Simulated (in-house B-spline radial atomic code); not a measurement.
Configurations of the lawrencium ion Lr⁴⁺, with energies counted from [Rn] 5f13. Computed with a B-spline radial code for spherical atoms: Dirac-Hartree-Fock, average of configuration, Fermi nucleus of rms radius 5.94651 fm. Energies include first-order Breit, QED and recoil terms.

Occupations are held fixed; configurations that lie above the ionisation limit could autoionise.

| configuration | E - E(ref) (eV) | highest orbital | its <r> (bohr) |
| --- | --- | --- | --- |
| [Xe] 4f14 5d10 5f13 6s2 6p5 6d1 | 37.544 | 6d5/2 | 2.072 |
| [Xe] 4f14 5d10 5f13 6s2 6p5 7d1 | 57.772 | 7d5/2 | 4.413 |
| [Xe] 4f14 5d10 5f13 6s2 6p5 8g1 | 73.618 | 8g7/2 | 17 |
| [Xe] 4f14 5d10 5f13 6s2 6p5 9g1 | 74.744 | 9g7/2 | 22.07 |
| [Xe] 4f14 5d9 5f13 6s2 6p6 7s1 | 179.98 | 7s1/2 | 2.62 |
| [Xe] 4f14 5d9 5f13 6s2 6p6 6g1 | 211.09 | 6g7/2 | 8.672 |
| [Xe] 4f14 5d9 5f13 6s2 6p6 10g1 | 217.18 | 10g7/2 | 27.72 |

(1) Order these further configurations by energy, lowest first.
A. [Xe] 4f14 5d10 5f14 6s2 6p5
B. [Xe] 4f14 5d10 5f13 6s2 6p5 10g1
C. [Xe] 4f14 5d9 5f13 6s2 6p6 9s1
D. [Xe] 4f14 5d10 5f13 6s2 6p5 7s1
E. [Rn] 5f12 8g1

(2) How far above the reference does [Rn] 5f12 10s1 lie?

(3) How far above the reference does [Rn] 5f12 7p1 lie?

Results:

(1) A (20.637 eV), D (38.797 eV), E (55.839 eV), B (75.549 eV), C (206.81 eV).

(2) 51.674 eV; its least bound orbital is 10s1/2 with <r> = 10.77 bohr.

(3) 29.928 eV; its least bound orbital is 7p3/2 with <r> = 3.355 bohr.

Time and hardware: 15 timed runs behind this took 1.9 to 4.8 s of wall time each (median 2.1 s), on one thread (processor not recorded).
